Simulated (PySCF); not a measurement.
PySCF input file for Si(F)(H)2(OAc) (C2H5FO2Si), SMILES C(=O)(C)O[SiH2]F, PBE/def2-TZVP. Coordinates come from a B3LYP-D3(BJ)/def2-SVP optimisation. One conformer was computed; it need not be the lowest.

```python
import numpy as np
from pyscf import gto, scf, dft, lo
from pyscf.data import radii
from pyscf.prop.polarizability import rks as pol

mol = gto.M(
    atom='''
    Si    0.38826855   -1.28155604    0.00000000
    F    -0.71863513   -2.46312772   -0.00000000
    O    -0.56813854    0.13402341    0.00000000
    C     0.10365446    1.30303407   -0.00000000
    C    -0.79789499    2.50411211    0.00000000
    O     1.31381673    1.32384235   -0.00000000
    H     1.16739799   -1.38256696    1.24995757
    H     1.16739799   -1.38256696   -1.24995757
    H    -1.45185648    2.47360022    0.88502295
    H    -0.19910885    3.42206429   -0.00000000
    H    -1.45185647    2.47360023   -0.88502294
    ''',
    basis='def2-TZVP',
    charge=0,
    spin=0,
    symmetry=True,
    max_memory=1600,
    verbose=4,
)
mf = dft.RKS(mol, xc='pbe').density_fit(auxbasis='def2-universal-jkfit')
mf.grids.level = 3
mf.conv_tol = 1e-10
mf.max_cycle = 100
mf.kernel()
mf.analyze()

# [left out here: the lines that compute and print the populations, bond orders and multipoles]
```

Output:

```
[...]
MO #181 (A' #120), energy= 5.06503720807558 occ= 0
MO #182 (A" #62), energy= 5.15203802391814 occ= 0
MO #183 (A' #121), energy= 5.30719358405766 occ= 0
MO #184 (A" #63), energy= 5.38297296090946 occ= 0
MO #185 (A' #122), energy= 5.46139438390487 occ= 0
MO #186 (A' #123), energy= 5.61654048979902 occ= 0
MO #187 (A" #64), energy= 5.7571460027566 occ= 0
MO #188 (A' #124), energy= 5.89575384995913 occ= 0
MO #189 (A" #65), energy= 5.97619386530453 occ= 0
MO #190 (A" #66), energy= 6.03445224481501 occ= 0
MO #191 (A' #125), energy= 6.1099943075975 occ= 0
MO #192 (A" #67), energy= 6.19252385562631 occ= 0
MO #193 (A' #126), energy= 6.19729267403298 occ= 0
MO #194 (A' #127), energy= 6.29893438470422 occ= 0
MO #195 (A' #128), energy= 6.35799652771511 occ= 0
MO #196 (A" #68), energy= 6.38706355647975 occ= 0
MO #197 (A' #129), energy= 6.46816028224706 occ= 0
MO #198 (A" #69), energy= 6.59373327186086 occ= 0
MO #199 (A' #130), energy= 6.64913516422487 occ= 0
MO #200 (A" #70), energy= 6.67263315807363 occ= 0
MO #201 (A' #131), energy= 6.7183638688734 occ= 0
MO #202 (A" #71), energy= 6.72910391450487 occ= 0
MO #203 (A' #132), energy= 6.72961633793532 occ= 0
MO #204 (A" #72), energy= 6.74272424290549 occ= 0
MO #205 (A" #73), energy= 6.77302342870964 occ= 0
MO #206 (A' #133), energy= 6.79714062896954 occ= 0
MO #207 (A' #134), energy= 6.85080055045925 occ= 0
MO #208 (A' #135), energy= 6.92335269836139 occ= 0
MO #209 (A' #136), energy= 6.9822170389766 occ= 0
MO #210 (A' #137), energy= 7.01445755793911 occ= 0
MO #211 (A' #138), energy= 7.11525035697839 occ= 0
MO #212 (A" #74), energy= 8.14756397114086 occ= 0
MO #213 (A' #139), energy= 8.16739439538928 occ= 0
MO #214 (A" #75), energy= 8.39362187393974 occ= 0
MO #215 (A' #140), energy= 8.4290663873695 occ= 0
MO #216 (A' #141), energy= 8.58817939436575 occ= 0
MO #217 (A' #142), energy= 11.1219323878653 occ= 0
MO #218 (A' #143), energy= 22.0077624920323 occ= 0
MO #219 (A' #144), energy= 22.9663259922248 occ= 0
MO #220 (A' #145), energy= 43.3775575991271 occ= 0
MO #221 (A' #146), energy= 43.4656610812529 occ= 0
MO #222 (A' #147), energy= 56.4173235678984 occ= 0
 ** Mulliken pop on meta-lowdin orthogonal AOs  **
 ** Mulliken pop  **
pop of  0 Si 1s           1.99998
pop of  0 Si 2s           1.99957
pop of  0 Si 3s           0.98921
pop of  0 Si 4s           0.00904
pop of  0 Si 5s           0.00051
pop of  0 Si 2px          1.99979
pop of  0 Si 2py          1.99979
pop of  0 Si 2pz          1.99981
pop of  0 Si 3px          0.52264
pop of  0 Si 3py          0.40461
pop of  0 Si 3pz          0.86485
pop of  0 Si 4px          0.01618
pop of  0 Si 4py          0.01159
pop of  0 Si 4pz          0.01535
pop of  0 Si 5px          0.00157
pop of  0 Si 5py          0.00221
pop of  0 Si 5pz          0.00048
pop of  0 Si 6px          0.00016
pop of  0 Si 6py          0.00020
pop of  0 Si 6pz          0.00009
pop of  0 Si 3dxy         0.00761
pop of  0 Si 3dyz         0.01228
pop of  0 Si 3dz^2        0.00680
pop of  0 Si 3dxz         0.01540
pop of  0 Si 3dx2-y2      0.01375
pop of  0 Si 4dxy         0.00432
pop of  0 Si 4dyz         0.00099
pop of  0 Si 4dz^2        0.00275
pop of  0 Si 4dxz         0.00325
pop of  0 Si 4dx2-y2      0.00306
pop of  0 Si 4f-3         0.00111
pop of  0 Si 4f-2         0.00054
pop of  0 Si 4f-1         0.00037
pop of  0 Si 4f+0         0.00017
pop of  0 Si 4f+1         0.00115
pop of  0 Si 4f+2         0.00018
pop of  0 Si 4f+3         0.00092
pop of  1 F 1s            1.99995
pop of  1 F 2s            1.84518
pop of  1 F 3s            0.00177
pop of  1 F 4s            0.00051
pop of  1 F 5s            0.00005
pop of  1 F 2px           1.84759
pop of  1 F 2py           1.83853
pop of  1 F 2pz           1.92771
pop of  1 F 3px           0.00123
pop of  1 F 3py           0.00112
pop of  1 F 3pz           0.00264
pop of  1 F 4px           0.00054
pop of  1 F 4py           0.00061
pop of  1 F 4pz           0.00011
pop of  1 F 3dxy          0.00344
pop of  1 F 3dyz          0.00101
pop of  1 F 3dz^2         0.00116
pop of  1 F 3dxz          0.00087
pop of  1 F 3dx2-y2       0.00192
pop of  1 F 4dxy          0.00066
pop of  1 F 4dyz          0.00017
pop of  1 F 4dz^2         0.00022
pop of  1 F 4dxz          0.00014
pop of  1 F 4dx2-y2       0.00031
pop of  1 F 4f-3          0.00008
pop of  1 F 4f-2          0.00004
pop of  1 F 4f-1          0.00004
pop of  1 F 4f+0          0.00002
pop of  1 F 4f+1          0.00003
pop of  1 F 4f+2          0.00000
pop of  1 F 4f+3          0.00009
pop of  2 O 1s            1.99993
pop of  2 O 2s            1.63547
pop of  2 O 3s            0.00386
pop of  2 O 4s            0.00123
pop of  2 O 5s            0.00014
pop of  2 O 2px           1.74589
pop of  2 O 2py           1.38634
pop of  2 O 2pz           1.73630
pop of  2 O 3px           0.00350
pop of  2 O 3py           0.00345
pop of  2 O 3pz           0.00373
pop of  2 O 4px           0.00090
pop of  2 O 4py           0.00074
pop of  2 O 4pz           0.00035
pop of  2 O 3dxy          0.00454
pop of  2 O 3dyz          0.00005
pop of  2 O 3dz^2         0.00240
pop of  2 O 3dxz          0.00230
pop of  2 O 3dx2-y2       0.00189
pop of  2 O 4dxy          0.00052
pop of  2 O 4dyz          0.00007
pop of  2 O 4dz^2         0.00037
pop of  2 O 4dxz          0.00022
pop of  2 O 4dx2-y2       0.00021
pop of  2 O 4f-3          0.00009
pop of  2 O 4f-2          0.00000
pop of  2 O 4f-1          0.00021
pop of  2 O 4f+0          0.00016
pop of  2 O 4f+1          0.00011
pop of  2 O 4f+2          0.00008
pop of  2 O 4f+3          0.00040
pop of  3 C 1s            1.99986
pop of  3 C 2s            0.88249
pop of  3 C 3s            0.00793
pop of  3 C 4s            0.00110
pop of  3 C 5s            0.00026
pop of  3 C 2px           0.86087
pop of  3 C 2py           0.88776
pop of  3 C 2pz           0.80862
pop of  3 C 3px           0.01692
pop of  3 C 3py           0.00688
pop of  3 C 3pz           0.00301
pop of  3 C 4px           0.00138
pop of  3 C 4py           0.00105
pop of  3 C 4pz           0.00026
pop of  3 C 3dxy          0.00537
pop of  3 C 3dyz          0.00240
pop of  3 C 3dz^2         0.00167
pop of  3 C 3dxz          0.00430
pop of  3 C 3dx2-y2       0.00246
pop of  3 C 4dxy          0.00076
pop of  3 C 4dyz          0.00009
pop of  3 C 4dz^2         0.00009
pop of  3 C 4dxz          0.00013
pop of  3 C 4dx2-y2       0.00070
pop of  3 C 4f-3          0.00031
pop of  3 C 4f-2          0.00001
pop of  3 C 4f-1          0.00069
pop of  3 C 4f+0          0.00061
pop of  3 C 4f+1          0.00093
pop of  3 C 4f+2          0.00008
pop of  3 C 4f+3          0.00110
pop of  4 C 1s            1.99985
pop of  4 C 2s            1.04122
pop of  4 C 3s            0.00288
pop of  4 C 4s            0.00156
pop of  4 C 5s            0.00008
pop of  4 C 2px           1.11091
pop of  4 C 2py           1.07379
pop of  4 C 2pz           1.14090
pop of  4 C 3px           0.00423
pop of  4 C 3py           0.00429
pop of  4 C 3pz           0.00235
pop of  4 C 4px           0.00074
pop of  4 C 4py           0.00053
pop of  4 C 4pz           0.00019
pop of  4 C 3dxy          0.00172
pop of  4 C 3dyz          0.00030
pop of  4 C 3dz^2         0.00102
pop of  4 C 3dxz          0.00104
pop of  4 C 3dx2-y2       0.00116
pop of  4 C 4dxy          0.00017
pop of  4 C 4dyz          0.00010
pop of  4 C 4dz^2         0.00017
pop of  4 C 4dxz          0.00023
pop of  4 C 4dx2-y2       0.00066
pop of  4 C 4f-3          0.00006
pop of  4 C 4f-2          0.00002
pop of  4 C 4f-1          0.00005
pop of  4 C 4f+0          0.00002
pop of  4 C 4f+1          0.00129
pop of  4 C 4f+2          0.00009
pop of  4 C 4f+3          0.00092
pop of  5 O 1s            1.99993
pop of  5 O 2s            1.68615
pop of  5 O 3s            0.00887
pop of  5 O 4s            0.00047
pop of  5 O 5s            0.00007
pop of  5 O 2px           1.47722
pop of  5 O 2py           1.80556
pop of  5 O 2pz           1.42149
pop of  5 O 3px           0.00194
pop of  5 O 3py           0.00544
pop of  5 O 3pz           0.00176
pop of  5 O 4px           0.00019
pop of  5 O 4py           0.00030
pop of  5 O 4pz           0.00008
pop of  5 O 3dxy          0.00265
pop of  5 O 3dyz          0.00008
pop of  5 O 3dz^2         0.00230
pop of  5 O 3dxz          0.00315
pop of  5 O 3dx2-y2       0.00636
pop of  5 O 4dxy          0.00015
pop of  5 O 4dyz          0.00002
pop of  5 O 4dz^2         0.00021
pop of  5 O 4dxz          0.00009
pop of  5 O 4dx2-y2       0.00040
pop of  5 O 4f-3          0.00014
pop of  5 O 4f-2          0.00001
pop of  5 O 4f-1          0.00001
pop of  5 O 4f+0          0.00005
pop of  5 O 4f+1          0.00024
pop of  5 O 4f+2          0.00012
pop of  5 O 4f+3          0.00050
pop of  6 H 1s            1.08843
pop of  6 H 2s            0.00475
pop of  6 H 3s            0.00118
pop of  6 H 2px           0.00128
pop of  6 H 2py           0.00033
pop of  6 H 2pz           0.00375
pop of  7 H 1s            1.08843
pop of  7 H 2s            0.00475
pop of  7 H 3s            0.00118
pop of  7 H 2px           0.00128
pop of  7 H 2py           0.00033
pop of  7 H 2pz           0.00375
pop of  8 H 1s            0.84248
pop of  8 H 2s            0.00454
pop of  8 H 3s            0.00266
pop of  8 H 2px           0.00029
pop of  8 H 2py           0.00006
pop of  8 H 2pz           0.00039
pop of  9 H 1s            0.84710
pop of  9 H 2s            0.00507
pop of  9 H 3s            0.00276
pop of  9 H 2px           0.00023
pop of  9 H 2py           0.00047
pop of  9 H 2pz           0.00002
pop of  10 H 1s           0.84248
pop of  10 H 2s           0.00454
pop of  10 H 3s           0.00266
pop of  10 H 2px          0.00029
pop of  10 H 2py          0.00006
pop of  10 H 2pz          0.00039
 [note: PySCF takes these on meta-Lowdin orbitals]
 ** Mulliken atomic charges  **
charge of    0Si =      1.08772
charge of    1F =     -0.47775
charge of    2O =     -0.53544
charge of    3C =      0.49991
charge of    4C =     -0.39252
charge of    5O =     -0.42597
charge of    6H =     -0.09972
charge of    7H =     -0.09972
charge of    8H =      0.14957
charge of    9H =      0.14435
charge of   10H =      0.14957
Dipole moment(X, Y, Z, Debye): -0.91720,  1.24772,  0.00000
Mulliken charges [ 0.5359 -0.2857 -0.2623  0.2655 -0.3435 -0.2822 -0.0256 -0.0256  0.1408
  0.1418  0.1408] spin [0. 0. 0. 0. 0. 0. 0. 0. 0. 0. 0.]
lowdin charges [ 0.1326  0.0113  0.1689 -0.5434 -0.2661  0.1404 -0.0367 -0.0367  0.1454
  0.139   0.1454] spin [0. 0. 0. 0. 0. 0. 0. 0. 0. 0. 0.]
meta_lowdin charges [ 1.0877 -0.4778 -0.5354  0.4999 -0.3925 -0.426  -0.0997 -0.0997  0.1496
  0.1444  0.1496] spin [0. 0. 0. 0. 0. 0. 0. 0. 0. 0. 0.]
IAO charges [ 1.231  -0.5164 -0.567   0.5097 -0.4827 -0.4335 -0.1376 -0.1376  0.1794
  0.1752  0.1794] spin [0. 0. 0. 0. 0. 0. 0. 0. 0. 0. 0.]
bond order Si1-F2: Mayer 1.150, Wiberg (Lowdin) 1.752
bond order Si1-O3: Mayer 0.998, Wiberg (Lowdin) 1.330
bond order Si1-C4: Mayer 0.049, Wiberg (Lowdin) 0.242
bond order O3-C4: Mayer 1.161, Wiberg (Lowdin) 1.690
bond order O3-C5: Mayer -0.016, Wiberg (Lowdin) 0.139
bond order C4-C5: Mayer 1.011, Wiberg (Lowdin) 1.274
bond order Si1-O6: Mayer 0.115, Wiberg (Lowdin) 0.144
bond order O3-O6: Mayer 0.047, Wiberg (Lowdin) 0.203
bond order C4-O6: Mayer 2.001, Wiberg (Lowdin) 2.628
bond order C5-O6: Mayer -0.007, Wiberg (Lowdin) 0.170
bond order Si1-H7: Mayer 0.927, Wiberg (Lowdin) 0.943
bond order Si1-H8: Mayer 0.927, Wiberg (Lowdin) 0.943
bond order C5-H9: Mayer 0.938, Wiberg (Lowdin) 0.879
bond order C5-H10: Mayer 0.966, Wiberg (Lowdin) 0.893
bond order C5-H11: Mayer 0.938, Wiberg (Lowdin) 0.879
dipole / D [-0.9172  1.2477  0.    ] traceless quadrupole (Buckingham) / D A [[ -4.5933 -10.4366  -0.    ]
 [-10.4366   2.1416   0.    ]
 [ -0.       0.       2.4517]]
ESP charges [ 0.5703 -0.241  -0.3977  0.8104 -0.7394 -0.5189 -0.059  -0.059   0.2114
  0.2118  0.2114]
Isotropic polarizability 55.3564875628
Polarizability anisotropy 18.3306278718
 [note: in bohr^3; PySCF takes this anisotropy from the diagonal elements only. The xy element is -3.53 in this frame, so the full, rotation-invariant anisotropy is larger]
```

The calculation finished and met its thresholds.

Cost: about 90 core-seconds (a rough figure).
